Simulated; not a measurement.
Q: These are the eigenvalues of the occupied orbitals of an atom or ion with whole-number occupations (Ry). Calculated with a radial shooting solver on a logarithmic mesh with Libxc functionals: non-relativistic Kohn-Sham, PBE, spin-polarised, spherical densities, point nucleus.

orbital  eigenvalue
1s up     -7588.251
1s down   -7588.242
2s up     -1484.806
2s down   -1484.417
2p up     -1443.482
2p down   -1443.181
3s up     -518.2545
3s down   -518.0293
3p up     -498.8171
3p down   -498.6029
3d up     -463.2198
3d down   -462.9240
4s up     -250.2664
4s down   -249.4511
4p up     -241.3591
4p down   -240.5317
4d up     -225.5595

Which element is it, and in what charge state? The configuration may be excited. Open shells, if any, are filled with parallel spins first.

A: Z = 92, uranium, charge +53: U53+ in [Kr] 4d3. The list shows which subshells hold electrons but not how many an open one holds; the 1s level, -3794.1 hartree, gives Z - s = 87.1 by -(Z - s)^2/2, which with screening narrows Z to a few neighbours, and the depths of the outer levels then fix element, charge and occupations together.

Cost: the calculation behind this needed 0.14 s on one thread (processor not recorded).
